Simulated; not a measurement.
## Relaxing a trial structure of CH4FGeO

The starting geometry of this gas-phase doublet was optimised with GFN2-xTB; its bonds are those of `O[CH2][GeH][F]`.

```xyz
8

C     1.3512   -0.7643   -0.7803
F     0.5404    1.4214    0.7982
Ge    1.8753    0.1820    1.0660
O     0.1154   -1.2524   -0.4197
H     0.9116   -0.6966    2.0440
H     2.0104   -1.5961   -1.0063
H     1.3292   -0.0263   -1.5819
H    -0.4853   -0.5063   -0.2875
```

**Question.** Predict what it relaxes into with B3LYP-D3(BJ)/def2-SVP.

**Answer.** It keeps its bonds, and is `O[CH2][GeH][F]`.

The energy falls by 0.25 eV over 12 steps:

| step | E − E(last) (eV) |
| --- | --- |
| 1 | 0.247 |
| 2 | 0.115 |
| 3 | 0.050 |
| 5 | 0.006 |
| 6 | 0.006 |
| 7 | 0.000 |
| 8 | 0.000 |
| 10 | 0.000 |
| 11 | 0.000 |
| 12 | 0.000 |

Final geometry (Å):

```xyz
8

C     1.3211   -0.7718   -0.7386
F     0.2900    1.2713    0.8981
Ge    1.7263    0.2165    0.9835
O    -0.0253   -1.1403   -0.6256
H     1.4045   -0.6962    2.2226
H     1.9379   -1.6792   -0.8160
H     1.5344   -0.1106   -1.5979
H    -0.5408   -0.3282   -0.4935
```

Frequencies at the end are all real (lowest 112 cm⁻¹). Open shells are spin-unrestricted. Run with an electronic-structure code, 50 s on 2 threads of Arm Neoverse V1, with other jobs on the host.
